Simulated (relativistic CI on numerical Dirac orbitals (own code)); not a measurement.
Calculated levels, Md LXIV

Computed by Dirac-Coulomb-Breit CI, orbitals from a KLI potential per configuration, a model potential for QED, unscaled Slater integrals (own radial code, finite nucleus).

Configuration list (outside the closed core [Ar] 3d10): 4s2 4p6 4d2, 4s2 4p6 4d 4f, 4s2 4p5 4d3, 4s2 4p5 4d2 4f, 4s 4p6 4d3, 4s 4p6 4d2 4f, 4s2 4p6 4f 5s, 4s2 4p6 4d 5s, 4s2 4p6 4d 5p, 4s2 4p6 4d 5d, 4s2 4p5 4d2 5s, 4s2 4p6 4d 5f, 4s2 4p6 4d 5g, 4s2 4p6 5s 5p, 4s 4p6 4d2 5s, 4s2 4p6 4d 6s, 4s2 4p6 4d 6d, 4s2 4p6 4d 6g, 4s2 4p6 4f2, 4s2 4p5 4f3, 4s 4p6 4f3, 4p6 4d4, 4p5 4d5, 4p5 4d4 4f, 4s2 4p6 4f 5p, 4s2 4p5 4f2 5p, 4s 4p6 4f2 5p, 4s2 4p6 5s2, 4s2 4p5 4f 5s2, 4s 4p6 4f 5s2, 4s2 4p6 5p2, 4s2 4p5 4f 5p2, 4s 4p6 4f 5p2, 4p6 4d3 5s, 4p5 4d4 5s, 4p5 4d3 4f 5s, 4s 4p6 4d 5s2, 4s 4p5 4d 4f 5s2, 4p6 4d 4f 5s2. Double excitations out of closed p, d and f shells are left out; levels of such configurations are missing from the list, as are those of other unlisted configurations, and high levels can miss mixing partners. These lack a partner that the ground configuration has and come out too high: 4s2 4p5 4d2 5s, 4s 4p6 4d2 5s.

The lowest level is 4s2 4p6 4d2 3F_2, with 70 % of that term; Hund's rules for 4s2 4p6 4d2 give 3F with J = 2, in agreement.

| No. | Configuration | Term | J | E (eV) | % | jj configuration (%) |
| --- | --- | --- | --- | --- | --- | --- |
| 1 | 4s2 4p6 4d2 | 3F | 2 | 0.000 | 70 | 4d3/2^2 (99) |
| 2 | 4s2 4p6 4d2 | 3P | 0 | 14.564 | 65 | 4d3/2^2 (99) |
| 3 | 4s2 4p6 4d2 | 3F | 3 | 94.153 | 100 | 4d3/2 4d5/2 (100) |
| 4 | 4s2 4p6 4d2 | 3P | 2 | 100.361 | 50 | 4d3/2 4d5/2 (99) |
| 5 | 4s2 4p6 4d2 | 3P | 1 | 102.902 | 100 | 4d3/2 4d5/2 (100) |
| 6 | 4s2 4p6 4d2 | 1G | 4 | 102.958 | 75 | 4d3/2 4d5/2 (99) |
| 7 | 4s2 4p6 4d2 | 3F | 4 | 193.281 | 75 | 4d5/2^2 (99) |
| 8 | 4s2 4p6 4d2 | 1D | 2 | 198.515 | 47 | 4d5/2^2 (99) |
| 9 | 4s2 4p6 4d2 | 1S | 0 | 213.509 | 65 | 4d5/2^2 (99) |
| 10 | 4p5 4d3(2D) | 3D° | 2 | 264.798 | 28 | 4p3/2^3 4d3/2^3 (99) |
| 11 | 4p5 4d3(4F) | 5D° | 1 | 269.420 | 24 | 4p3/2^3 4d3/2^3 (97) |
| 12 | 4p5 4d3(2D) | 3P° | 0 | 270.532 | 50 | 4p3/2^3 4d3/2^3 (99) |
| 13 | 4p5 4d3(2D) | 3F° | 3 | 272.418 | 26 | 4p3/2^3 4d3/2^3 (99) |
| 14 | 4p5 4d3(4F) | 5F° | 3 | 351.739 | 37 | 4p3/2^3 4d3/2^2 4d5/2 (99) |
| 15 | 4p5 4d3(4P) | 5S° | 2 | 355.932 | 25 | 4p3/2^3 4d3/2^2 4d5/2 (98) |
| 16 | 4p5 4d3(4F) | 5G° | 4 | 356.262 | 31 | 4p3/2^3 4d3/2^2 4d5/2 (99) |
| 17 | 4p5 4d3(4F) | 5D° | 2 | 360.044 | 38 | 4p3/2^3 4d3/2^2 4d5/2 (98) |
| 18 | 4p5 4d3(4F) | 5D° | 1 | 360.506 | 40 | 4p3/2^3 4d3/2^2 4d5/2 (99) |
| 19 | 4p5 4d3(2F) | 3G° | 5 | 362.093 | 33 | 4p3/2^3 4d3/2^2 4d5/2 (98) |
| 20 | 4p5 4d3(4F) | 5D° | 0 | 362.313 | 41 | 4p3/2^3 4d3/2^2 4d5/2 (98) |
| 21 | 4p5 4d3(2G) | 3F° | 4 | 362.700 | 28 | 4p3/2^3 4d3/2^2 4d5/2 (98) |
| 22 | 4p5 4d3(4F) | 3G° | 3 | 362.729 | 43 | 4p3/2^3 4d3/2^2 4d5/2 (98) |
| 23 | 4p5 4d3(2G) | 3H° | 6 | 362.768 | 42 | 4p3/2^3 4d3/2^2 4d5/2 (100) |
| 24 | 4p5 4d3(4F) | 3G° | 4 | 368.013 | 34 | 4p3/2^3 4d3/2^2 4d5/2 (99) |
| 25 | 4p5 4d3(4P) | 3D° | 2 | 368.988 | 33 | 4p3/2^3 4d3/2^2 4d5/2 (99) |
| 26 | 4p5 4d3(2P) | 3S° | 1 | 369.147 | 32 | 4p3/2^3 4d3/2^2 4d5/2 (99) |
| 27 | 4p5 4d3(4F) | 3G° | 3 | 370.480 | 27 | 4p3/2^3 4d3/2^2 4d5/2 (98) |
| 28 | 4p5 4d3(2G) | 1H° | 5 | 374.509 | 32 | 4p3/2^3 4d3/2^2 4d5/2 (99) |
| 29 | 4p5 4d3(2H) | 3G° | 3 | 377.860 | 42 | 4p3/2^3 4d3/2^2 4d5/2 (66) |
| 30 | 4p5 4d3(2D) | 3F° | 4 | 380.401 | 42 | 4p3/2^3 4d3/2^2 4d5/2 (98) |
| 31 | 4p5 4d3(2G) | 3F° | 2 | 382.330 | 22 | 4p3/2^3 4d3/2^2 4d5/2 (89) |
| 32 | 4s2 4p5 4d3 | 3F° | 2 | 385.104 | 24 | 4p3/2^3 4d3/2^2 4d5/2 (71) |
| 33 | 4p5 4d3(2D) | 3D° | 3 | 390.565 | 46 | 4p3/2^3 4d3/2^2 4d5/2 (98) |
| 34 | 4p5 4d3(2F) | 3D° | 1 | 396.816 | 25 | 4p3/2^3 4d3/2^2 4d5/2 (61) |
| 35 | 4p5 4d3(4P) | 3D° | 1 | 397.759 | 43 | 4p3/2^3 4d3/2^2 4d5/2 (97) |
| 36 | 4s2 4p6 4d 4f | 3H° | 4 | 403.692 | 81 | 4d3/2 4f5/2 (99) |
| 37 | 4s2 4p6 4d 4f | 3F° | 2 | 425.384 | 37 | 4d3/2 4f5/2 (62) |
| 38 | 4s2 4p6 4d 4f | 3G° | 4 | 434.967 | 36 | 4d3/2 4f7/2 (81) |
| 39 | 4s2 4p6 4d 4f | 3F° | 3 | 438.264 | 41 | 4d3/2 4f7/2 (76) |
| 40 | 4s2 4p6 4d 4f | 3H° | 5 | 441.874 | 48 | 4d3/2 4f7/2 (77) |
| 41 | 4s2 4p6 4d 4f | 3P° | 2 | 442.209 | 32 | 4d3/2 4f7/2 (63) |
| 42 | 4s2 4p6 4d 4f | 3G° | 3 | 445.651 | 43 | 4d3/2 4f5/2 (65) |
| 43 | 4p5 4d3(4F) | 5F° | 4 | 446.935 | 31 | 4p3/2^3 4d3/2 4d5/2^2 (98) |
| 44 | 4s2 4p6 4d 4f | 3D° | 1 | 451.263 | 29 | 4d3/2 4f5/2 (61) |
| 45 | 4p5 4d3(4F) | 5G° | 5 | 451.472 | 44 | 4p3/2^3 4d3/2 4d5/2^2 (94) |
| 46 | 4p5 4d3(4F) | 3D° | 2 | 452.395 | 32 | 4p3/2^3 4d3/2 4d5/2^2 (94) |
| 47 | 4p5 4d3(4F) | 5G° | 6 | 454.322 | 48 | 4p3/2^3 4d3/2 4d5/2^2 (99) |
| 48 | 4p5 4d3(2D) | 3P° | 1 | 458.449 | 60 | 4p3/2^3 4d3/2 4d5/2^2 (98) |
| 49 | 4p5 4d3(2D) | 3F° | 4 | 458.965 | 29 | 4p3/2^3 4d3/2 4d5/2^2 (98) |
| 50 | 4p5 4d3(2H) | 3I° | 7 | 459.068 | 100 | 4p3/2^3 4d3/2 4d5/2^2 (100) |
| 51 | 4p5 4d3(2D) | 3D° | 3 | 459.256 | 27 | 4p3/2^3 4d3/2 4d5/2^2 (96) |
| 52 | 4p5 4d3(4F) | 3G° | 5 | 459.849 | 37 | 4p3/2^3 4d3/2 4d5/2^2 (98) |
| 53 | 4p5 4d3(2P) | 3D° | 2 | 463.444 | 24 | 4p3/2^3 4d3/2 4d5/2^2 (82) |
| 54 | 4p5 4d3(2D) | 3D° | 3 | 463.876 | 31 | 4p3/2^3 4d3/2 4d5/2^2 (96) |
| 55 | 4p5 4d3(2F) | 1G° | 4 | 466.392 | 32 | 4p3/2^3 4d3/2 4d5/2^2 (98) |
| 56 | 4p5 4d3(2F) | 3F° | 3 | 467.479 | 35 | 4p3/2^3 4d3/2 4d5/2^2 (93) |
| 57 | 4p5 4d3(2H) | 3H° | 6 | 467.772 | 69 | 4p3/2^3 4d3/2 4d5/2^2 (100) |
| 58 | 4p5 4d3(4P) | 3D° | 1 | 468.112 | 55 | 4p3/2^3 4d3/2 4d5/2^2 (99) |
| 59 | 4p5 4d3(2D) | 3P° | 0 | 469.348 | 77 | 4p3/2^3 4d3/2 4d5/2^2 (97) |
| 60 | 4p5 4d3(2F) | 3G° | 5 | 469.562 | 55 | 4p3/2^3 4d3/2 4d5/2^2 (85) |
| 61 | 4p5 4d3(2H) | 3G° | 4 | 470.276 | 31 | 4p3/2^3 4d3/2 4d5/2^2 (74) |
| 62 | 4p5 4d3(2F) | 1D° | 2 | 472.318 | 41 | 4p3/2^3 4d3/2 4d5/2^2 (98) |
| 63 | 4p5 4d3(2H) | 3G° | 4 | 477.216 | 36 | 4p3/2^3 4d3/2 4d5/2^2 (84) |
| 64 | 4s2 4p6 4d 4f | 3F° | 3 | 480.279 | 22 | 4p3/2^3 4d3/2 4d5/2^2 (69) |
| 65 | 4p5 4d3(2F) | 3D° | 2 | 481.718 | 27 | 4p3/2^3 4d3/2 4d5/2^2 (64) |
| 66 | 4p5 4d3(2H) | 1H° | 5 | 482.809 | 35 | 4p3/2^3 4d3/2 4d5/2^2 (78) |
| 67 | 4p5 4d3(2D) | 3P° | 1 | 484.523 | 38 | 4p3/2^3 4d3/2 4d5/2^2 (97) |
| 68 | 4p5 4d3(4F) | 3F° | 3 | 485.342 | 35 | 4p3/2^3 4d3/2 4d5/2^2 (81) |
| 69 | 4p5 4d3(2F) | 3D° | 1 | 487.408 | 30 | 4p3/2^3 4d3/2 4d5/2^2 (63) |
| 70 | 4p5 4d3(2D) | 3P° | 0 | 488.138 | 57 | 4p3/2^3 4d3/2 4d5/2^2 (68) |

Energies count from the lowest computed level; ° marks odd parity. Percentages are summed over parent terms; the parents shown are those of the largest component, closed shells are left out there. Filled j subshells are mostly left out of the jj labels.

The mean weight of the leading LS term, summed over parents, in these 70 levels is 43 %, and that of the leading jj configuration (from the same eigenvectors) 90 %, so jj coupling describes them better and the LS labels are nominal.

At this charge energies of transitions that change n are usually good to better than 1 %, and those within a shell (Δn = 0) to a few per cent.

LS names give the leading component of a level, which can be under half, so a name can repeat, a term be missing and a line seem to break the LS rules.

Timing: the run behind this took 13 s of wall time on one thread of Arm Neoverse V2. The host was shared, so the time is rough.
